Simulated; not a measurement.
`F[SiH](Cl)C#C[SiH2]Cl` + H₂ → `F[SiH2]C#C[SiH2]Cl` + HCl  (hydrogenolysis of the Si–Cl bond)

Calculated with an electronic-structure code (gas phase, PBE0-D4/def2-TZVP geometries, no zero-point term in ΔE). CBS: MP2 limit from def2 TZ/QZ plus the TZ coupled-cluster correction, frozen cores. This one scheme is used for every species. DFT in def2-TZVPP. HSE06 is defined as in plane-wave codes.

`F[SiH](Cl)C#C[SiH2]Cl`:

```xyz
10

F    -0.458   -1.802   -2.748
Si    0.769   -1.329   -1.864
Cl    1.724   -2.972   -1.152
C     0.141   -0.353   -0.471
C    -0.247    0.327    0.456
Si   -0.847    1.330    1.857
Cl   -0.054    3.210    1.718
H     1.687   -0.548   -2.707
H    -2.319    1.424    1.788
H    -0.396    0.714    3.122
```

H₂:

Cartesian coordinates in Å:
```
H -0.113 -0.194 0.298
H 0.113 0.194 -0.298
```

`F[SiH2]C#C[SiH2]Cl`:

Cartesian coordinates in Å:
```
F -0.600 -1.332 3.017
Si 0.671 -0.815 2.204
C 0.121 -0.219 0.572
C -0.213 0.186 -0.522
Si -0.739 0.787 -2.159
Cl 0.906 1.435 -3.192
H 1.605 -1.946 2.028
H 1.285 0.300 2.956
H -1.366 -0.319 -2.912
H -1.670 1.923 -1.991
```

HCl:

Z-matrix (Å, degrees):
```
Cl
H 1 1.279
```

Question: Is it downhill or uphill in electronic energy at CCSD(T)/CBS, and by how much? (Best estimate.)

Answer: Computed: Uphill: ΔE = +84.1 kJ/mol.

Question: What do these levels give: r2SCAN-D4, PBE0-D4, r2SCANh-D4, HSE06-D4, CAM-B3LYP-D4, ωB97M-V, PBE, r2SCAN0, HSE06, CAM-B3LYP, LC-ωPBE, SCS-MP2/def2-TZVPP? (Best estimate.)

Answer: The calculation gave: r2SCAN-D4 90.4, PBE0-D4 83.7, r2SCANh-D4 89.3, HSE06-D4 83.7, CAM-B3LYP-D4 79.7, ωB97M-V 85.3, PBE 80.4, r2SCAN0 86.0, HSE06 79.3, CAM-B3LYP 74.9, LC-ωPBE 77.6, SCS-MP2/def2-TZVPP 82.0 kJ/mol.

Largest T1 diagnostic among the species: 0.012.

Leaving LDA and LC-ωPBE aside and taking each functional with its dispersion term where it has one, the values spread over 10.7 kJ/mol, from CAM-B3LYP-D4 to r2SCAN-D4. At CCSD(T), def2-SVP lies −15.7 kJ/mol from the extrapolated value and def2-TZVPP −4.8 kJ/mol.

Wall times of runs on species here (2 to 10 atoms): PBE0-D4/def2-TZVPP single point (4 runs), 0.05 to 5.5 s each on 2 to 4 threads, plus one NVIDIA H100 GPU for one of the runs; PBE0-D4/def2-TZVP vibrational analysis (4 runs), 0.15 s to 4 min each on 2 to 4 threads, plus one NVIDIA H100 GPU for one of the runs. The processor was Intel Xeon Platinum 8259CL (where recorded). Some hosts and some GPUs were shared, so the times are rough. The program was a development build.
